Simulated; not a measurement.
# Molecular dynamics of C$_{2}$H$_{7}$AlF$_{2}$

Input file:

```yaml
crystal:
  periodic: [false, false, false]
  atoms:
    - { symbol: Al, position_ang: [0.4781, -0.3791, 1.2265] }
    - { symbol: C, position_ang: [-0.3502, -0.2846, -0.9092] }
    - { symbol: C, position_ang: [-0.1568, 1.1497, -0.499] }
    - { symbol: F, position_ang: [-0.6542, -0.1451, 2.3866] }
    - { symbol: F, position_ang: [2.1122, -0.442, 1.2507] }
    - { symbol: H, position_ang: [-0.132, -1.3688, -0.0497] }
    - { symbol: H, position_ang: [0.0053, -2.1816, 0.5039] }
    - { symbol: H, position_ang: [0.29, -0.5319, -1.755] }
    - { symbol: H, position_ang: [-1.3784, -0.4659, -1.2134] }
    - { symbol: H, position_ang: [0.3787, 1.2497, 0.5647] }
    - { symbol: H, position_ang: [-1.0938, 1.6825, -0.354] }
    - { symbol: H, position_ang: [0.5011, 1.7171, -1.152] }
magnetization:
  spin_polarized: true
basis:
  gaussian: { orbitals: STO-3G }
hamiltonian:
  xc: pbe
  dispersion: d4
md:
  timestep: 0.5
  n_steps: 150
  ensemble: nve
  temperature: 300.0
  initial_velocities: maxwell_boltzmann
  seed: 666968
```

Launched with:

```bash
$ dft run input.yaml --threads 1 --pin off --max-ram 2048MiB --backend cpu --events-out ev --progress --plain --runs-dir out
```

It starts from a rough guess of a transition structure, not a stationary point.

Output, in part (step lines, the closing report, with atoms numbered from 0):

```
md step     0: t =     0.00 fs  T =   300.0 K  F+E_penalty+E_count = -14020.03141914 eV  E_kin = 0.387780 eV  conserved = -14019.64363914 eV  (26 SCF iters)
[... lines left out ...]
Total energy: -14021.44825255 eV, -515.2787192022 hartree
Atom 0 at     0.744272    -1.308410     2.207756 Å, force     1.478292     4.292576     0.040490 eV/Å
Atom 1 at    -0.662736     0.316503    -2.076341 Å, force    -0.464964    -1.185176     2.737355 eV/Å
Atom 2 at    -0.525008     1.520076    -1.040156 Å, force    -0.546384     0.653474     2.055951 eV/Å
Atom 3 at    -0.270305     0.130911     2.150258 Å, force    -0.082324    -2.822748     0.858866 eV/Å
Atom 4 at     1.835399    -0.157549     1.275032 Å, force    -0.886725    -3.460074     1.444800 eV/Å
Atom 5 at    -1.592097    -0.335676    -1.769795 Å, force     1.601323     1.419269    -1.122061 eV/Å
Atom 6 at     0.999819    -2.538065     3.439978 Å, force    -0.554380     2.061036    -2.434289 eV/Å
Atom 7 at     0.223294    -0.341454    -1.891821 Å, force    -0.348353     0.111777    -0.100777 eV/Å
Atom 8 at    -0.615720     0.551043    -3.131632 Å, force    -0.535655     0.557607    -0.892623 eV/Å
Atom 9 at     0.433332     1.429878    -0.438636 Å, force    -0.706882    -0.224538    -0.586326 eV/Å
Atom 10 at    -1.362582     1.453582    -0.243741 Å, force     1.149567    -0.119240    -1.197659 eV/Å
Atom 11 at    -0.546817     2.617796    -1.334145 Å, force    -0.103516    -1.283965    -0.803727 eV/Å
Dipole moment:    -0.062029    -0.412299     0.034642 e Å
```

The steps, from the saved trajectory:

| time (fs) | T (K) | potential energy less start (eV) | conserved less start (meV/atom) |
| --- | --- | --- | --- |
| 0.0 | 300 | 0.000 | 0.00 |
| 2.5 | 391 | -0.116 | 0.07 |
| 5.0 | 873 | -0.742 | -0.13 |
| 7.5 | 1155 | -1.111 | -0.46 |
| 10.0 | 993 | -0.895 | -0.01 |
| 12.5 | 1284 | -1.276 | -0.35 |
| 15.0 | 1259 | -1.241 | -0.06 |
| 17.5 | 1388 | -1.408 | -0.14 |
| 20.0 | 1764 | -1.891 | 0.08 |
| 22.5 | 2448 | -2.785 | -0.72 |
| 25.0 | 2100 | -2.323 | 0.33 |
| 27.5 | 2703 | -3.115 | -0.73 |
| 30.0 | 2332 | -2.626 | -0.01 |
| 32.5 | 2100 | -2.330 | -0.25 |
| 35.0 | 2103 | -2.330 | 0.05 |
| 37.5 | 2528 | -2.887 | -0.61 |
| 40.0 | 2109 | -2.335 | 0.28 |
| 42.5 | 2610 | -2.995 | -0.77 |
| 45.0 | 2366 | -2.670 | -0.03 |
| 47.5 | 2252 | -2.525 | -0.11 |
| 50.0 | 2350 | -2.652 | -0.18 |
| 52.5 | 2397 | -2.720 | -0.75 |
| 55.0 | 1751 | -1.871 | 0.35 |
| 57.5 | 2107 | -2.343 | -0.55 |
| 60.0 | 1822 | -1.969 | -0.14 |
| 62.5 | 1752 | -1.880 | -0.22 |
| 65.0 | 1987 | -2.182 | -0.15 |
| 67.5 | 2132 | -2.373 | -0.45 |
| 70.0 | 1768 | -1.897 | 0.04 |
| 72.5 | 1810 | -1.957 | -0.49 |
| 75.0 | 1396 | -1.417 | -0.05 |

The run went to its last step. The conserved energy stayed within 0.77 meV per atom of its start (net change -0.046 meV per atom), so the integration is sound. The system heated up, since it started high on the potential surface and ran downhill. A run of 0.075 ps of so small a system gives no equilibrium averages. The orbitals stay closed-shell, which can raise the energy where a bond breaks towards radicals; this wasn't checked here. Limits of this set-up: minimal basis.

The step under study would form Al1–H7, C2–H6 and break Al1–C2, H6–H7. These pairs go: Al1–H7 2.00 → 1.76 Å, C2–H6 1.40 → 1.18 Å, Al1–C2 2.29 → 4.79 Å, H6–H7 0.99 → 6.22 Å. In the last frame they stand as after the step (other bonds may differ from the relaxed reactants and products). Also parted: Al1–C3 2.39 → 4.49 Å, Al1–H6 1.73 → 4.71 Å, Al1–H10 1.76 → 3.82 Å. It ends as AlF2H + C2H6. Pairs count as bonded within 1.25 times the sum of covalent radii (0.12 Å more for H–H).

Last frame:

```xyz
12
Properties=species:S:1:pos:R:3
Al 0.744 -1.308 2.208
C -0.663 0.317 -2.076
C -0.525 1.520 -1.040
F -0.270 0.131 2.150
F 1.835 -0.158 1.275
H -1.592 -0.336 -1.770
H 1.000 -2.538 3.440
H 0.223 -0.342 -1.892
H -0.616 0.551 -3.132
H 0.433 1.430 -0.439
H -1.363 1.454 -0.244
H -0.547 2.618 -1.334
```

The run took 7.9 min on 1 thread of Arm Neoverse V2, with other jobs on the host, peak memory 0.12 GiB.
